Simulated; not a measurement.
The osmium ion Os2+, 74 electrons, occupied as [Xe] 4f13 5d7 (not the ground configuration). Calculated with a radial shooting solver on a logarithmic mesh with Libxc functionals: non-relativistic Kohn-Sham, PBE, spin-polarised, spherical densities, point nucleus; open shells are filled with parallel spins first (spin-orbit coupling, left out, can overturn this in heavy ions); relativity is left out, which matters for an element this heavy.

Radial electron density D(r) = 4 pi r^2 rho(r):

r (bohr)  D(r) (e/bohr)   spin D(r)
0.001362          5.963  -0.0000420
0.001561          7.594  -0.0000534
0.001802          9.763  -0.0000687
0.002081          12.48  -0.0000878
0.002404          15.85   -0.000111
0.002776          19.98   -0.000141
0.003206          24.97   -0.000176
0.003703          30.89   -0.000217
0.004276          37.77   -0.000266
0.004938          45.58   -0.000321
0.005703          54.17   -0.000383
0.006534          62.76   -0.000445
0.007546          71.94   -0.000514
0.008715          80.66   -0.000583
0.01006           88.21   -0.000649
0.01162           93.88   -0.000709
0.01342           97.08   -0.000758
0.0155            97.58   -0.000783
0.0179            95.70   -0.000753
0.02068           92.51   -0.000588
0.02388           89.75   -0.000106
0.02758           89.49     0.00108
0.0316            93.14     0.00348
0.03649           101.7     0.00854
0.04214           113.8      0.0180
0.04867           126.1      0.0344
0.05621           134.4      0.0605
0.06491           135.3      0.0983
0.07497           128.6       0.148
0.08658           118.3       0.205
0.09999           111.2       0.263
0.1155            112.0       0.313
0.1323            118.9       0.352
0.1528            125.4       0.406
0.1764            121.9       0.516
0.2038            105.8       0.745
0.2353            84.49        1.14
0.2718            70.38        1.66
0.3139            69.79        2.17
0.3625            77.18        2.49
0.4186            80.54        2.44
0.4835            72.44        2.04
0.5584            55.43        1.52
0.6397            38.66        1.16
0.7388            26.34        1.11
0.8532            20.49        1.43
0.9854            18.14        1.92
1.138             16.08        2.31
1.314             13.03        2.40
1.518             9.410        2.16
1.753             6.090        1.68
2.024             3.577        1.14
2.338             1.918       0.672
2.679            0.9731       0.355
3.093            0.4242       0.154
3.573            0.1601      0.0560
4.126           0.05020      0.0164
4.765           0.01252     0.00366
5.503          0.002381    0.000593

D(r) has 4 maxima, at r = 0.0148, 0.0614, 0.158, 0.409 bohr, and minima at 0.0261, 0.106, 0.292 bohr, inside which lie 1.95, 11.42, 30.20 electrons.

Cost: the run behind this needed 0.18 s on one thread (processor not recorded).
